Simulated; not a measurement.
Results of a calculation; reference values are marked as such.
Zr3+, configuration [Kr] 4d1 (the NIST ground configuration). Code: a radial shooting solver on a logarithmic mesh with Libxc functionals. Model: Dirac Kohn-Sham, B86b exchange with PBE correlation, spin-unpolarised, spherical densities, point nucleus; open shells are shared between the two j in proportion to 2j + 1.

Unscreened Slater integrals over Kohn-Sham orbitals (cm^-1). Large and small components are both included. Empty in this configuration: 5s1/2.

\begin{tabular}{lr}
integral & value \\ \hline
F0(4d5/2,4d5/2) & 107930 \\
F2(4d5/2,4d5/2) & 54862 \\
F4(4d5/2,4d5/2) & 35963 \\
F0(4d5/2,4d3/2) & 108270 \\
F2(4d5/2,4d3/2) & 55025 \\
G2(4d5/2,4d3/2) & 55012 \\
G4(4d5/2,4d3/2) & 36060 \\
F0(4d5/2,4p3/2) & 122680 \\
F2(4d5/2,4p3/2) & 59842 \\
G1(4d5/2,4p3/2) & 73773 \\
G3(4d5/2,4p3/2) & 45023 \\
F0(4d5/2,4p1/2) & 123520 \\
G3(4d5/2,4p1/2) & 44449 \\
F0(4d5/2,5s1/2) & 78752 \\
G2(4d5/2,5s1/2) & 18099 \\
F0(4d3/2,4d3/2) & 108610 \\
F2(4d3/2,4d3/2) & 55194 \\
F0(4d3/2,4p3/2) & 123210 \\
F2(4d3/2,4p3/2) & 60258 \\
G1(4d3/2,4p3/2) & 74479 \\
G3(4d3/2,4p3/2) & 45457 \\
F0(4d3/2,4p1/2) & 124050 \\
G1(4d3/2,4p1/2) & 73632 \\
F0(4d3/2,5s1/2) & 78861 \\
G2(4d3/2,5s1/2) & 17852 \\
F0(4p3/2,4p3/2) & 146350 \\
F2(4p3/2,4p3/2) & 77265 \\
F0(4p3/2,4p1/2) & 147860 \\
G2(4p3/2,4p1/2) & 77936 \\
F0(4p3/2,5s1/2) & 83225 \\
G1(4p3/2,5s1/2) & 7408.0 \\
F0(4p1/2,4p1/2) & 149430 \\
F0(4p1/2,5s1/2) & 83473 \\
G1(4p1/2,5s1/2) & 7147.8 \\
F0(5s1/2,5s1/2) & 67611 \\
\end{tabular}

The calculation behind this took 0.18 s (wall time) on one thread (processor not recorded).
